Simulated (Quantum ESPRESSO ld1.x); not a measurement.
Input file for ld1.x (Quantum ESPRESSO 7.5):

```
 &input
    zed=94.0,
    iswitch=1,
    rel=1,
    dft='REVPBE',
    config='[Rn] 5f6 7s0',
    verbosity='high',
    prefix='ld1',
    max_out_wfc=37,
    file_charge='ld1.rho',
 /
```

Command: `OMP_NUM_THREADS=1 ld1.x < ld1.in > ld1.out`

It prints:

```
     Program LD1 v.7.5 starts

     --------------------------- All-electron run ----------------------------

     scalar relativistic calculation

     atomic number is 94.00
     dft =REVPBE   lsd =0 sic =0 latt =0  beta=0.20 tr2=1.0E-14
     Exchange-correlation= REVPBE
                           (   1   4   4   4   0   0   0)
     mesh =2145 r(mesh) = 100.35413 a.u. xmin = -8.00 dx = 0.00800
     1 Ry =  13.60569312 eV, c = 137.03599908

     n l     nl                  e(Ry)          e(Ha)          e(eV)
     1 0     1S 1( 2.00)   -8998.167026065   -4499.083513033-122426.2992261
     2 0     2S 1( 2.00)   -1697.015757623    -848.507878812 -23089.0756231
     2 1     2P 1( 6.00)   -1397.719318781    -698.859659390 -19016.9401234
     3 0     3S 1( 2.00)    -432.065213779    -216.032606889  -5878.5467078
     3 1     3P 1( 6.00)    -349.481626542    -174.740813271  -4754.9397629
     4 0     4S 1( 2.00)    -112.116894338     -56.058447169  -1525.4280583
     4 1     4P 1( 6.00)     -85.185974868     -42.592987434  -1159.0142324
     3 2     3D 1(10.00)    -280.572984859    -140.286492430  -3817.3899306
     5 0     5S 1( 2.00)     -25.757622414     -12.878811207   -350.4503061
     5 1     5P 1( 6.00)     -17.354919505      -8.677459753   -236.1257090
     4 2     4D 1(10.00)     -59.014818120     -29.507409060   -802.9375051
     6 0     6S 1( 2.00)      -4.582674731      -2.291337366    -62.3504661
     5 2     5D 1(10.00)      -8.756312586      -4.378156293   -119.1357019
     4 3     4F 1(14.00)     -31.571840634     -15.785920317   -429.5567750
     6 1     6P 1( 6.00)      -2.622730290      -1.311365145    -35.6840635
     5 3     5F 1( 6.00)      -1.113496726      -0.556748363    -15.1498947
     7 0     7S 1( 0.00)      -1.067829297      -0.533914648    -14.5285577

     final scf error:  1.3E-15 reached in  31 iterations

     Etot =  -59141.915688 Ry,  -29570.957844 Ha, -804666.755563 eV

     Ekin =   70329.929926 Ry,   35164.964963 Ha,  956887.443932 eV
     Encl = -150348.251800 Ry,  -75174.125900 Ha,-2045592.175568 eV
     Eh   =   21858.713711 Ry,   10929.356856 Ha,  297402.950820 eV
     Exc  =    -982.307526 Ry,    -491.153763 Ha,  -13364.974747 eV

     normalization and overlap integrals

     s(1S/1S) =  1.000000  <r> =   0.0132  <r2> =    0.0002  r(max) =   0.0078
     s(1S/2S) = -0.057301
     s(1S/3S) = -0.025003
     s(1S/4S) = -0.012734
     s(1S/5S) = -0.006451
     s(1S/6S) = -0.002862
     s(1S/7S) = -0.001066
     s(2S/2S) =  1.000000  <r> =   0.0554  <r2> =    0.0037  r(max) =   0.0467
     s(2S/3S) = -0.016544
     s(2S/4S) = -0.008007
     s(2S/5S) = -0.004007
     s(2S/6S) = -0.001772
     s(2S/7S) = -0.000660
     s(2P/2P) =  1.000000  <r> =   0.0520  <r2> =    0.0033  r(max) =   0.0401
     s(2P/3P) = -0.012361
     s(2P/4P) = -0.005713
     s(2P/5P) = -0.002737
     s(2P/6P) = -0.001065
     s(3S/3S) =  1.000000  <r> =   0.1430  <r2> =    0.0234  r(max) =   0.1322
     s(3S/4S) = -0.005966
     s(3S/5S) = -0.002865
     s(3S/6S) = -0.001256
     s(3S/7S) = -0.000467
     s(3P/3P) =  1.000000  <r> =   0.1479  <r2> =    0.0254  r(max) =   0.1354
     s(3P/4P) = -0.004871
     s(3P/5P) = -0.002240
     s(3P/6P) = -0.000865
     s(4S/4S) =  1.000000  <r> =   0.3091  <r2> =    0.1077  r(max) =   0.2943
     s(4S/5S) = -0.002107
     s(4S/6S) = -0.000899
     s(4S/7S) = -0.000333
     s(4P/4P) =  1.000000  <r> =   0.3340  <r2> =    0.1266  r(max) =   0.3162
     s(4P/5P) = -0.001687
     s(4P/6P) = -0.000636
     s(3D/3D) =  1.000000  <r> =   0.1347  <r2> =    0.0212  r(max) =   0.1109
     s(3D/4D) = -0.003580
     s(3D/5D) = -0.001460
     s(5S/5S) =  1.000000  <r> =   0.6391  <r2> =    0.4563  r(max) =   0.6094
     s(5S/6S) = -0.000602
     s(5S/7S) = -0.000220
     s(5P/5P) =  1.000000  <r> =   0.7211  <r2> =    0.5834  r(max) =   0.6762
     s(5P/6P) = -0.000417
     s(4D/4D) =  1.000000  <r> =   0.3462  <r2> =    0.1378  r(max) =   0.3188
     s(4D/5D) = -0.001231
     s(6S/6S) =  1.000000  <r> =   1.4164  <r2> =    2.2414  r(max) =   1.2927
     s(6S/7S) = -0.000121
     s(5D/5D) =  1.000000  <r> =   0.8436  <r2> =    0.8084  r(max) =   0.7624
     s(4F/4F) =  1.000000  <r> =   0.3404  <r2> =    0.1354  r(max) =   0.2760
     s(4F/5F) = -0.000591
     s(6P/6P) =  1.000000  <r> =   1.7619  <r2> =    3.4909  r(max) =   1.5538
     s(5F/5F) =  1.000000  <r> =   1.3838  <r2> =    2.3923  r(max) =   0.9927
     s(7S/7S) =  1.000000  <r> =   3.5250  <r2> =   13.8293  r(max) =   3.1922

     ------------------------ End of All-electron run ------------------------
```

Run on one thread of a shared host, so times are rough (Intel(R) Xeon(R) Processor @ 2.60GHz): 0.82 s of CPU time, 0.85 s wall, 31 iterations on 2145 mesh points.
